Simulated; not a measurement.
Born–Oppenheimer molecular dynamics of CH9BN2 (13 atoms, charge 0, multiplicity 1). It starts at the highest image of a converged band. Of that band: The profile has 2 maxima (images 2, 4) with wells between them (image 3): this band takes more than one step, which may be the mechanism or a detour left from its start path. Neighbouring images differ by up to 2.3 eV, so the band resolves the path poorly. A vibrational analysis at the climbing image gives one clearly imaginary mode, 1592i cm⁻¹: a first-order saddle point.

These are results of RKS B3LYP/6-31G*, not measurements.

* ensemble: NVE (velocity Verlet)
* time step: 0.5 fs
* steps asked: 200
* starting velocities drawn for: 300 K
* seed: 3290

Frames 2.5 fs apart, positions in Å, forces in eV/Å.

Velocities at 25 fs (Å/ps):

```
B -5.65 -19.75 4.36
H 24.81 6.03 9.88
C -3.00 -0.04 -3.51
H 6.00 2.68 -5.58
H 7.56 7.75 4.41
H 10.57 11.80 -4.15
N 3.86 4.76 -0.15
H 0.15 20.73 -33.92
H -5.05 -13.38 -8.95
N 0.98 8.42 7.37
H 4.72 -30.52 -49.95
H -22.71 -34.33 -46.71
H 2.98 58.34 29.74
```

```xyz
13
Properties=species:S:1:pos:R:3:forces:R:3 time_fs=25 energy_less_start_eV=-0.721 T=807
B -0.116 0.181 0.009 -0.81 -0.42 0.57
H -0.370 -0.522 1.120 1.04 1.15 -1.32
C 1.309 0.000 -0.744 0.58 -1.39 0.69
H 1.279 -1.139 -0.884 0.44 1.29 -0.34
H 1.731 0.504 -1.673 -1.24 -0.45 0.77
H 2.102 0.135 0.008 0.12 -0.10 -0.01
N -1.337 0.148 -0.901 0.62 0.17 0.57
H -1.250 -0.715 -1.465 -0.26 0.64 0.23
H -2.114 0.013 -0.253 -0.32 -0.32 -0.46
N -0.113 1.966 0.713 -1.36 0.88 -1.99
H -0.977 2.405 0.311 0.36 -0.83 0.50
H 0.567 2.507 0.178 0.64 -0.24 0.13
H -0.070 2.314 1.661 0.19 -0.39 0.66
13
Properties=species:S:1:pos:R:3:forces:R:3 time_fs=27.5 energy_less_start_eV=-0.758 T=833
B -0.132 0.131 0.021 0.21 0.27 -0.17
H -0.282 -0.478 1.107 0.44 0.44 -0.71
C 1.304 -0.003 -0.751 0.78 -0.60 1.73
H 1.307 -1.100 -0.908 0.42 0.21 -0.41
H 1.712 0.511 -1.643 -1.07 -0.07 0.00
H 2.126 0.159 -0.006 -0.42 -0.26 -0.23
N -1.327 0.160 -0.900 0.00 -0.15 0.99
H -1.257 -0.642 -1.542 -0.09 0.56 0.10
H -2.133 -0.028 -0.291 -0.06 -0.11 -0.56
N -0.113 1.990 0.729 -0.94 0.95 -0.35
H -0.958 2.307 0.209 -0.16 -0.31 1.16
H 0.537 2.420 0.069 0.94 0.07 0.76
H -0.060 2.440 1.717 -0.06 -1.02 -2.30
13
Properties=species:S:1:pos:R:3:forces:R:3 time_fs=30 energy_less_start_eV=-0.772 T=844
B -0.146 0.082 0.031 1.24 1.33 -2.33
H -0.168 -0.411 1.060 -0.27 -0.87 1.41
C 1.301 -0.009 -0.748 -0.06 0.15 2.43
H 1.361 -1.052 -0.958 0.34 -1.29 -0.51
H 1.632 0.517 -1.616 -0.52 0.71 -1.08
H 2.128 0.170 -0.031 -0.23 -0.17 0.03
N -1.316 0.172 -0.895 -0.49 -0.19 1.44
H -1.268 -0.538 -1.616 0.25 0.15 -0.43
H -2.158 -0.075 -0.360 -0.02 0.13 -0.28
N -0.117 2.016 0.742 0.46 0.01 -2.18
H -0.949 2.192 0.173 -0.72 0.32 1.02
H 0.557 2.335 0.007 0.15 0.05 1.62
H -0.052 2.511 1.655 -0.13 -0.33 -1.12
13
Properties=species:S:1:pos:R:3:forces:R:3 time_fs=32.5 energy_less_start_eV=-0.847 T=896
B -0.154 0.041 0.030 1.67 0.89 -2.10
H -0.068 -0.388 1.086 -0.68 -0.88 1.33
C 1.299 -0.015 -0.735 -0.53 -0.57 0.22
H 1.433 -1.065 -1.035 0.04 -0.15 -0.06
H 1.518 0.559 -1.642 -0.43 0.28 -0.11
H 2.119 0.171 -0.053 0.37 0.13 0.42
N -1.308 0.182 -0.883 -0.73 -0.90 0.77
H -1.264 -0.420 -1.710 0.48 0.53 -0.04
H -2.183 -0.116 -0.446 -0.01 0.25 0.10
N -0.120 2.043 0.745 0.14 -2.24 -4.37
H -0.977 2.094 0.197 -0.35 0.63 0.65
H 0.590 2.255 0.033 0.01 0.39 0.84
H -0.051 2.572 1.543 0.03 1.64 2.34
13
Properties=species:S:1:pos:R:3:forces:R:3 time_fs=35 energy_less_start_eV=-0.861 T=906
B -0.153 0.004 0.018 1.76 -0.31 0.46
H -0.009 -0.414 1.181 -1.09 -0.06 -0.90
C 1.294 -0.024 -0.721 -0.27 -0.92 -1.90
H 1.507 -1.087 -1.115 -0.39 1.18 0.56
H 1.379 0.615 -1.673 -0.06 -0.54 1.24
H 2.127 0.180 -0.054 0.22 0.27 0.14
N -1.302 0.188 -0.869 -0.74 -1.42 -0.32
H -1.234 -0.271 -1.804 0.44 0.85 0.83
H -2.208 -0.142 -0.527 0.18 0.25 0.28
N -0.123 2.061 0.733 -0.76 -0.35 0.75
H -1.026 2.033 0.258 0.33 0.79 0.05
H 0.628 2.198 0.103 0.61 0.68 -0.89
H -0.051 2.704 1.530 -0.24 -0.42 -0.32
13
Properties=species:S:1:pos:R:3:forces:R:3 time_fs=37.5 energy_less_start_eV=-0.694 T=790
B -0.142 -0.035 0.008 1.04 -0.76 1.53
H -0.013 -0.447 1.230 -1.13 0.21 -1.72
C 1.288 -0.037 -0.715 0.21 -0.26 -1.59
H 1.560 -1.047 -1.165 -0.48 0.81 0.57
H 1.238 0.643 -1.638 0.51 -0.51 1.10
H 2.146 0.203 -0.048 -0.48 0.19 -0.44
N -1.300 0.189 -0.856 -0.13 -1.16 -0.39
H -1.177 -0.074 -1.853 0.17 0.51 0.87
H -2.224 -0.153 -0.592 0.23 0.13 0.30
N -0.128 2.078 0.723 0.54 1.47 2.61
H -1.057 2.018 0.322 0.46 0.68 -0.66
H 0.691 2.179 0.133 -0.71 0.45 -0.60
H -0.065 2.818 1.509 -0.24 -1.76 -1.57
13
Properties=species:S:1:pos:R:3:forces:R:3 time_fs=40 energy_less_start_eV=-0.901 T=933
B -0.125 -0.077 0.005 -0.24 -0.64 0.93
H -0.084 -0.470 1.182 -0.85 -0.01 -0.98
C 1.283 -0.051 -0.717 -0.01 0.88 0.29
H 1.587 -0.967 -1.184 -0.03 -0.97 -0.25
H 1.126 0.646 -1.543 0.71 0.43 -0.32
H 2.140 0.238 -0.065 -0.54 0.14 -0.40
N -1.297 0.184 -0.844 1.02 -0.73 0.07
H -1.112 0.153 -1.853 -0.22 0.08 0.49
H -2.226 -0.157 -0.639 0.00 -0.03 0.19
N -0.131 2.100 0.723 1.40 0.33 0.84
H -1.062 2.043 0.347 0.27 0.30 -1.07
H 0.714 2.187 0.126 -1.59 0.24 -0.16
H -0.090 2.842 1.410 0.09 -0.01 0.38
13
Properties=species:S:1:pos:R:3:forces:R:3 time_fs=42.5 energy_less_start_eV=-0.904 T=937
B -0.110 -0.123 0.007 -1.39 0.04 -1.19
H -0.204 -0.496 1.084 -0.52 -0.75 1.20
C 1.278 -0.061 -0.717 -0.39 0.84 0.67
H 1.611 -0.936 -1.217 0.11 -1.19 -0.52
H 1.054 0.671 -1.464 0.60 0.81 -1.13
H 2.105 0.281 -0.103 0.18 0.17 0.24
N -1.291 0.177 -0.832 1.86 -0.40 -0.18
H -1.059 0.384 -1.820 -0.67 -0.34 0.73
H -2.228 -0.161 -0.675 -0.01 0.02 0.03
N -0.129 2.123 0.726 -0.19 -1.53 -0.26
H -1.050 2.086 0.313 0.32 0.01 -0.75
H 0.654 2.211 0.104 -0.18 0.32 -0.82
H -0.112 2.871 1.335 0.28 1.98 1.99
13
Properties=species:S:1:pos:R:3:forces:R:3 time_fs=45 energy_less_start_eV=-0.993 T=998
B -0.102 -0.168 0.004 -2.15 0.16 -1.16
H -0.356 -0.564 1.047 -0.06 -0.86 1.24
C 1.271 -0.067 -0.716 0.03 0.50 -1.10
H 1.638 -0.966 -1.274 -0.44 0.59 0.41
H 1.019 0.737 -1.444 0.73 -0.41 -0.37
H 2.079 0.334 -0.127 0.53 -0.05 0.51
N -1.276 0.168 -0.821 1.71 -0.02 -0.62
H -1.046 0.595 -1.744 -0.80 -0.80 0.76
H -2.229 -0.163 -0.709 0.26 0.22 0.06
N -0.127 2.141 0.729 -0.80 1.10 1.47
H -1.020 2.131 0.236 0.15 0.01 0.12
H 0.581 2.255 0.037 0.68 0.51 -0.65
H -0.118 2.987 1.353 0.18 -0.96 -0.67
13
Properties=species:S:1:pos:R:3:forces:R:3 time_fs=47.5 energy_less_start_eV=-0.790 T=857
B -0.107 -0.213 -0.005 -2.76 -0.52 0.75
H -0.508 -0.679 1.073 0.95 -0.11 -0.73
C 1.265 -0.070 -0.719 0.88 1.22 -1.17
H 1.641 -0.968 -1.310 -0.50 1.05 0.75
H 1.027 0.780 -1.449 0.62 -1.15 0.13
H 2.080 0.381 -0.126 -0.06 -0.66 0.08
N -1.255 0.159 -0.813 0.91 0.14 -0.61
H -1.078 0.761 -1.627 -0.39 -0.76 0.07
H -2.216 -0.153 -0.739 0.19 0.21 0.34
N -0.128 2.163 0.738 0.50 2.02 -0.51
H -0.982 2.177 0.165 -0.28 0.02 0.90
H 0.538 2.326 -0.059 -0.08 0.19 1.26
H -0.114 3.060 1.344 0.02 -1.64 -1.26
13
Properties=species:S:1:pos:R:3:forces:R:3 time_fs=50 energy_less_start_eV=-0.693 T=788
B -0.126 -0.261 -0.011 -2.00 -0.72 1.16
H -0.606 -0.803 1.063 1.44 0.24 -1.36
C 1.262 -0.067 -0.727 0.64 1.86 0.49
H 1.617 -0.916 -1.306 0.12 -0.26 0.07
H 1.069 0.762 -1.449 0.13 -0.55 -0.16
H 2.079 0.391 -0.117 -0.30 -0.89 -0.07
N -1.230 0.150 -0.807 -0.20 0.30 -0.78
H -1.132 0.883 -1.504 0.17 -0.52 -0.43
H -2.194 -0.133 -0.748 -0.17 -0.04 0.62
N -0.127 2.193 0.744 0.74 0.26 -2.73
H -0.960 2.223 0.146 -0.68 -0.13 1.12
H 0.497 2.408 -0.089 0.18 -0.26 1.52
H -0.107 3.049 1.271 -0.08 0.71 0.56
13
Properties=species:S:1:pos:R:3:forces:R:3 time_fs=52.5 energy_less_start_eV=-0.713 T=802
B -0.156 -0.313 -0.011 -0.07 -0.29 0.25
H -0.621 -0.915 0.978 1.20 0.01 -0.71
C 1.262 -0.055 -0.733 -0.38 0.92 1.91
H 1.600 -0.880 -1.298 0.58 -1.41 -0.47
H 1.119 0.715 -1.462 -0.36 0.74 -0.83
H 2.064 0.351 -0.111 0.22 -0.46 0.30
N -1.206 0.142 -0.804 -1.79 0.81 -1.26
H -1.178 0.970 -1.403 0.56 -0.73 -0.33
H -2.179 -0.113 -0.721 -0.11 -0.14 0.65
N -0.123 2.225 0.739 -0.14 -0.52 -1.47
H -0.979 2.262 0.190 -0.77 -0.26 0.71
H 0.471 2.477 -0.038 1.21 -0.30 -0.29
H -0.106 3.076 1.229 -0.17 1.63 1.55
```

Of the whole run (100 fs, mean temperature of the second half 914 K): The conserved energy stayed within 0.2 meV per atom of its start (net change -0.041 meV per atom), so the integration is sound. The kinetic energy rose, since the run started high on the potential surface and went downhill. It ends in pieces (CH6BN + H3N), so much of that is their flight and rotation, not heat. A run of 0.1 ps of so small a system gives no equilibrium averages. The orbitals stay closed-shell, which can raise the energy where a bond breaks towards radicals; this wasn't checked here.

Run time: 5.8 min on 1 thread of Intel(R) Xeon(R) 6975P-C (Granite Rapids), on a shared host, peak memory 0.16 GiB.
